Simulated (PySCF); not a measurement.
CHF2 (SMILES F[CH-]F), charge -1, singlet, at a GFN2-xTB geometry; HF/6-31+G*, IEF-PCM(acetonitrile) run with PySCF.

Input for PySCF:
```python
from pyscf import gto, scf, solvent

mol = gto.M(
    atom='''
C    -0.12204909   -0.00422136    0.64509125
F    -0.02347795    1.13289904   -0.27210005
F     0.00314120   -1.13074558   -0.28187669
H     0.91532526    0.00594698    1.11524321
''',
    basis='6-31+g*',
    charge=-1,
    verbose=4,
)

mf = scf.RHF(mol)
mf = mf.PCM()
mf.with_solvent.method = 'IEF-PCM'
mf.with_solvent.eps = 35.688
mf.with_solvent.r_probe = 0.5
mf.kernel()
```

It wrote (shortened):

```
PySCF version 2.14.0

[INPUT] verbose = 4
[INPUT] num. atoms = 4
[INPUT] num. electrons = 26
[INPUT] charge = -1
[INPUT] spin (= nelec alpha-beta = 2S) = 0
[INPUT] symmetry False subgroup None
[INPUT] Mole.unit = angstrom
[INPUT] Symbol           X                Y                Z      unit          X                Y                Z       unit  Magmom
[INPUT]  1 C     -0.122049090000  -0.004221360000   0.645091250000 AA   -0.230639353852  -0.007977214273   1.219045787853 Bohr   0.0
[INPUT]  2 F     -0.023477950000   1.132899040000  -0.272100050000 AA   -0.044366895466   2.140868912383  -0.514194572980 Bohr   0.0
[INPUT]  3 F      0.003141200000  -1.130745580000  -0.281876690000 AA    0.005936007702  -2.136799462762  -0.532669744999 Bohr   0.0
[INPUT]  4 H      0.915325260000   0.005946980000   1.115243210000 AA    1.729714056296   0.011238163468   2.107504229181 Bohr   0.0

nuclear repulsion = 65.4708768232425
number of shells = 26
number of NR pGTOs = 97
number of NR cGTOs = 56
basis = 6-31+g*
ecp = {}

******** <class 'pyscf.solvent._attach_solvent.PCMRHF'> ********
method = PCMRHF
initial guess = minao
damping factor = 0
level_shift factor = 0
DIIS = <class 'pyscf.scf.diis.CDIIS'>
diis_start_cycle = 1
diis_space = 8
diis_damp = 0
SCF conv_tol = 1e-09
SCF conv_tol_grad = None
SCF max_cycles = 50
direct_scf = True
direct_scf_tol = 1e-13
******** <class 'pyscf.solvent.pcm.PCM'> (In testing) ********

WARN: PCM is an experimental feature. It is still in testing.
Features and APIs may be changed in the future.

lebedev_order = 29 (302 grids per sphere)
eps = 35.688
frozen = False
Set gradient conv threshold to 3.16228e-05
Initial guess from minao.
PCM E_diel = -6.86954360335333e-06
Solvent Energy = -6.86954360335333e-06
init E= -236.979682482775
  HOMO = -0.162272125265619  LUMO = 0.0860683985195253  gap/eV = 6.75769
PCM E_diel = -0.0894676482881636
Solvent Energy = -0.0894676482881636
cycle= 1 E= -237.262979915089  delta_E= -0.283  |g|= 0.598  |ddm|= 1.73
  HOMO = -0.268741795202161  LUMO = 0.111241185868218  gap/eV = 10.33986
PCM E_diel = -0.0891134874071417
Solvent Energy = -0.0891134874071417
cycle= 2 E= -237.309426498174  delta_E= -0.0464  |g|= 0.407  |ddm|= 0.585
  HOMO = -0.263290993062397  LUMO = 0.112185751818631  gap/eV = 10.21724
PCM E_diel = -0.0889919421649322
Solvent Energy = -0.0889919421649322
cycle= 3 E= -237.335902690564  delta_E= -0.0265  |g|= 0.0421  |ddm|= 0.217
  HOMO = -0.266269899336001  LUMO = 0.112523614802462  gap/eV = 10.30750
PCM E_diel = -0.0890786660974974
Solvent Energy = -0.0890786660974974
cycle= 4 E= -237.337534204946  delta_E= -0.00163  |g|= 0.0156  |ddm|= 0.139
  HOMO = -0.26887398996959  LUMO = 0.112330785101372  gap/eV = 10.37311
PCM E_diel = -0.0891988476806677
Solvent Energy = -0.0891988476806677
cycle= 5 E= -237.337831757176  delta_E= -0.000298  |g|= 0.00512  |ddm|= 0.073
  HOMO = -0.267311851881495  LUMO = 0.112418239945044  gap/eV = 10.33298
PCM E_diel = -0.0892313530055675
Solvent Energy = -0.0892313530055675
cycle= 6 E= -237.337863021899  delta_E= -3.13e-05  |g|= 0.00162  |ddm|= 0.0246
  HOMO = -0.267620739878199  LUMO = 0.112399035741595  gap/eV = 10.34086
PCM E_diel = -0.0892487225695968
Solvent Energy = -0.0892487225695968
cycle= 7 E= -237.337865612251  delta_E= -2.59e-06  |g|= 0.0004  |ddm|= 0.00696
  HOMO = -0.267595208250563  LUMO = 0.112392442601256  gap/eV = 10.33999
PCM E_diel = -0.0892511605359604
Solvent Energy = -0.0892511605359604
cycle= 8 E= -237.337865787706  delta_E= -1.75e-07  |g|= 8.8e-05  |ddm|= 0.00175
  HOMO = -0.267597412096675  LUMO = 0.112390369012227  gap/eV = 10.33999
PCM E_diel = -0.0892517199154953
Solvent Energy = -0.0892517199154953
cycle= 9 E= -237.337865794688  delta_E= -6.98e-09  |g|= 1.43e-05  |ddm|= 0.000343
  HOMO = -0.267596572789764  LUMO = 0.112390068004683  gap/eV = 10.33996
PCM E_diel = -0.0892518424345771
Solvent Energy = -0.0892518424345771
cycle= 10 E= -237.337865794882  delta_E= -1.93e-10  |g|= 3.52e-06  |ddm|= 5.83e-05
  HOMO = -0.267596654538035  LUMO = 0.112390030559339  gap/eV = 10.33996
PCM E_diel = -0.0892518858407145
Solvent Energy = -0.0892518858407145
Extra cycle  E= -237.337865794896  delta_E= -1.46e-11  |g|= 1.79e-06  |ddm|= 1.43e-05
converged SCF energy = -237.337865794896
```
